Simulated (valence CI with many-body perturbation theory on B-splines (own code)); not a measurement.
## Og113+: calculated level list

Level of theory: configuration interaction combined with many-body perturbation theory (CI+MBPT): three valence electrons over a frozen Dirac-Fock core [He], radial functions for each j: 11 s, 11 p, 10 d, 8 f, 5 g, 2 h, with the one-electron correlation potential Σ1 (screened to all orders), the two-electron term Σ2, the three-electron term Σ3, Breit, model QED; selected single and double excitations, second order for the rest, scaled by the run's own slope (own B-spline code, finite nucleus).

No measured spectrum was set against this ion. As an estimate, large intervals hold to a few tenths of a per cent, small ones and those within an open d or f shell to about a per cent. The start configuration was taken from a lighter ion of the sequence.

Levels 136 to 180 of 243, with energies above the lowest level, (2s^2 2p1/2) J=1/2. "Leading %" is the weight of the configuration and term that name the level; weights of strongly mixed levels are sums over their largest components and can fall short. In the jj column 3d3/2^4 stands for four electrons in 3d with j = 3/2.

| No. | Configuration | Term | J | E (eV) | Leading % | Leading jj | Second component | g |
| --- | --- | --- | --- | --- | --- | --- | --- | --- |
| 136 | 2s 2p 5f | 2F | 7/2 | 55378 | 32 | 2s 2p1/2 5f7/2 (100 %) | 30 % 2s 2p 5f 4D | 1.124 |
| 137 | 2s 2p 5g | 2H° | 9/2 | 55378 | 43 | 2s 2p1/2 5g7/2 (100 %) | 29 % 2s 2p 5g 4H° | 0.941 |
| 138 | 2s 2p 5g | 4H° | 7/2 | 55378 | 32 | 2s 2p1/2 5g7/2 (100 %) | 32 % 2s 2p 5g 2G° | 0.893 |
| 139 | 2s 2p 5g | 2F° | 5/2 | 55378 | 44 | 2s 2p1/2 5g7/2 (100 %) | 42 % 2s 2p 5g 4G° | 0.789 |
| 140 | 2s 2p 5f | 2D | 5/2 | 55379 | 42 | 2s 2p1/2 5f7/2 (100 %) | 26 % 2s 2p 5f 2F | 1.116 |
| 141 | 2s 2p 5g | 4F° | 9/2 | 55396 | 26 | 2s 2p1/2 5g9/2 (100 %) | 24 % 2s 2p 5g 4G° | 1.097 |
| 142 | 2s 2p 5g | 2H° | 11/2 | 55429 | 44 | 2s 2p1/2 5g9/2 (100 %) | 29 % 2s 2p 5g 4H° | 1.111 |
| 143 | 2s 2p 5g | 4F° | 9/2 | 55429 | 32 | 2s 2p1/2 5g9/2 (100 %) | 32 % 2s 2p 5g 2G° | 1.100 |
| 144 | 2s 2p 5g | 2F° | 7/2 | 55429 | 43 | 2s 2p1/2 5g9/2 (100 %) | 25 % 2s 2p 5g 2G° | 1.081 |
| 145 | 2p2 5p | 2P° | 3/2 | 55489 | 38 | 2p1/2^2 5p3/2 (95 %) | 18 % 2p2 5p 4D° | 1.319 |
| 146 | 2p2 5d | 2D | 3/2 | 55500 | 45 | 2p1/2^2 5d3/2 (95 %) | 30 % 2p2 5d 4F | 0.784 |
| 147 | 2p2 5d | 2D | 5/2 | 55695 | 39 | 2p1/2^2 5d5/2 (95 %) | 16 % 2p2 5d 4D | 1.186 |
| 148 | 2p2 5f | 2F° | 5/2 | 55698 | 44 | 2p1/2^2 5f5/2 (95 %) | 27 % 2p2 5f 4G° | 0.842 |
| 149 | 2p2 5f | 2F° | 7/2 | 55786 | 40 | 2p1/2^2 5f7/2 (95 %) | 16 % 2p2 5f 2G° | 1.129 |
| 150 | 2p2 5g | 2G | 7/2 | 55786 | 43 | 2p1/2^2 5g7/2 (95 %) | 26 % 2p2 5g 4H | 0.874 |
| 151 | 2p2 5g | 2G | 9/2 | 55836 | 40 | 2p1/2^2 5g9/2 (95 %) | 16 % 2p2 5g 4F | 1.097 |
| 152 | 2s2 6s | 2S | 1/2 | 56681 | 95 | 2s^2 6s (95 %) |  | 1.988 |
| 153 | 2s2 6p | 2P° | 1/2 | 56691 | 95 | 2s^2 6p1/2 (95 %) |  | 0.651 |
| 154 | 2s 2p 6s | 4P° | 1/2 | 56819 | 73 | 2s 2p1/2 6s (100 %) | 26 % 2s 2p 6s 2P° | 2.119 |
| 155 | 2s 2p 6p | 4D | 1/2 | 56826 | 63 | 2s 2p1/2 6p1/2 (100 %) | 22 % 2s 2p 6p 2P | 0.470 |
| 156 | 2s 2p 6s | 4P° | 3/2 | 56851 | 56 | 2s 2p1/2 6s (100 %) | 44 % 2s 2p 6s 2P° | 1.444 |
| 157 | 2s 2p 6s | 2P° | 1/2 | 56856 | 84 | 2s 2p1/2 6s (100 %) | 16 % 2s 2p 6s 4P° | 0.769 |
| 158 | 2s 2p 6p | 4D | 3/2 | 56857 | 37 | 2s 2p1/2 6p1/2 (100 %) | 37 % 2s 2p 6p 2D | 0.999 |
| 159 | 2s 2p 6p | 4P | 1/2 | 56865 | 38 | 2s 2p1/2 6p1/2 (100 %) | 21 % 2s 2p 6p 2P | 1.529 |
| 160 | 2s 2p 3p | 4D | 7/2 | 57111 | 100 | 2s 2p3/2 3p3/2 (100 %) |  | 1.345 |
| 161 | 2s 2p 3p | 2P | 3/2 | 57138 | 55 | 2s 2p3/2 3p3/2 (100 %) | 32 % 2s 2p 3p 4S | 1.408 |
| 162 | 2s 2p 3p | 4P | 5/2 | 57174 | 54 | 2s 2p3/2 3p3/2 (100 %) | 41 % 2s 2p 3p 2D | 1.338 |
| 163 | 2s 2p 3p | 2S | 1/2 | 57189 | 46 | 2s 2p3/2 3p3/2 (100 %) | 39 % 2s 2p 3p 2P | 1.246 |
| 164 | 2s2 6p | 2P° | 3/2 | 57223 | 95 | 2s^2 6p3/2 (95 %) |  | 1.323 |
| 165 | 2s2 6d | 2D | 3/2 | 57232 | 95 | 2s^2 6d3/2 (95 %) |  | 0.789 |
| 166 | 2s 2p 3d | 4D° | 5/2 | 57238 | 42 | 2s 2p3/2 3d3/2 (99 %) | 24 % 2s 2p 3d 2D° | 1.156 |
| 167 | 2s 2p 3d | 2F° | 7/2 | 57245 | 51 | 2s 2p3/2 3d3/2 (99 %) | 41 % 2s 2p 3d 4F° | 1.121 |
| 168 | 2s 2p 3d | 4D° | 3/2 | 57255 | 43 | 2s 2p3/2 3d3/2 (100 %) | 39 % 2s 2p 3d 4P° | 1.248 |
| 169 | 2p2 6s | 4P | 1/2 | 57262 | 42 | 2p1/2^2 6s (95 %) | 31 % 2p2 6s 2S | 1.986 |
| 170 | 2p2 6p | 2P° | 1/2 | 57268 | 48 | 2p1/2^2 6p1/2 (95 %) | 35 % 2p2 6p 4D° | 0.651 |
| 171 | 2s 2p 3d | 4P° | 1/2 | 57275 | 80 | 2s 2p3/2 3d3/2 (99 %) | 17 % 2s 2p 3d 4D° | 1.977 |
| 172 | 2s 2p 3p | 2D | 5/2 | 57316 | 70 | 2s 2p3/2 3p3/2 (98 %) | 18 % 2s 2p 3p 4D | 1.217 |
| 173 | 2s2 6d | 2D | 5/2 | 57344 | 93 | 2s^2 6d5/2 (93 %) |  | 1.191 |
| 174 | 2s2 6f | 2F° | 5/2 | 57345 | 92 | 2s^2 6f5/2 (92 %) |  | 0.848 |
| 175 | 2s 2p 3p | 2P | 3/2 | 57355 | 51 | 2s 2p3/2 3p3/2 (94 %) | 27 % 2s 2p 3p 2D | 1.196 |
| 176 | 2s 2p 6p | 4P | 3/2 | 57361 | 28 | 2s 2p1/2 6p3/2 (94 %) | 26 % 2s 2p 6p 4D | 1.341 |
| 177 | 2s 2p 3p | 2S | 1/2 | 57364 | 58 | 2s 2p3/2 3p3/2 (100 %) | 20 % 2s 2p 3p 2P | 1.667 |
| 178 | 2s 2p 6d | 4F° | 3/2 | 57368 | 52 | 2s 2p1/2 6d3/2 (100 %) | 16 % 2s 2p 6d 2D° | 0.743 |
| 179 | 2s 2p 6p | 2D | 5/2 | 57393 | 44 | 2s 2p1/2 6p3/2 (100 %) | 39 % 2s 2p 6p 4D | 1.263 |
| 180 | 2s 2p 6p | 2D | 3/2 | 57394 | 37 | 2s 2p1/2 6p3/2 (100 %) | 27 % 2s 2p 6p 2P | 1.263 |

Timing: the run behind this needed 2 min on one thread of Arm Neoverse V1. The host was shared, so the time is rough.
